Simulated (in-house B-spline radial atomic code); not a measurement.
Results of a calculation; reference values are marked as such.
# C6 from the polarisability at imaginary frequency: neutral nobelium

OLYP linear response of the closed shell [Rn] 5f14 7s2, from a B-spline radial code for spherical atoms; scalar-relativistic (spin-free one-electron X2C), finite nucleus, no spin-orbit coupling; shells from n = 5 respond.

The dispersion coefficient of two like species is C6 = (3/π) ∫ α(iu)² du from 0 to ∞.

| u (hartree) | α(iu) (bohr³) |
| --- | --- |
| 0 | 127.3 |
| 0.03 | 121 |
| 0.07 | 100.1 |
| 0.12 | 72.5 |
| 0.2 | 44.05 |
| 0.3 | 27.08 |
| 0.45 | 16.37 |
| 0.7 | 9.769 |
| 1 | 6.62 |
| 1.5 | 4.254 |
| 2.5 | 2.335 |
| 5 | 0.9205 |

(1) Fit one oscillator, α(iu) = α(0)/(1 + u²/ω²), through u = 0.07 and estimate C6.

(2) How does that compare with the full integral?

Answers

(1) From α(0)/α(iu) − 1 = 127.3/100.1 − 1 = 0.2717, ω = u/√0.2717 = 0.1343 hartree (3.7 eV). London's formula gives C6 = (3/4) α(0)² ω = 0.75 × 127.3² × 0.1343 = 1632 hartree·bohr⁶, and the oscillator holds f = α(0) ω² = 2.30 electrons, of a sum of oscillator strengths of 46.3.

(2) The program's quadrature over all excitations gives C6 = 1795, so the single oscillator is off by -9.1 %. At the last point the fit gives α = 0.0918 against 0.921: higher excitations, and deeper shells where there are any, keep the true curve higher at large u.

Timing: the calculation behind this took 4.8 s on one thread of Arm Neoverse N1. The host was shared with other jobs.
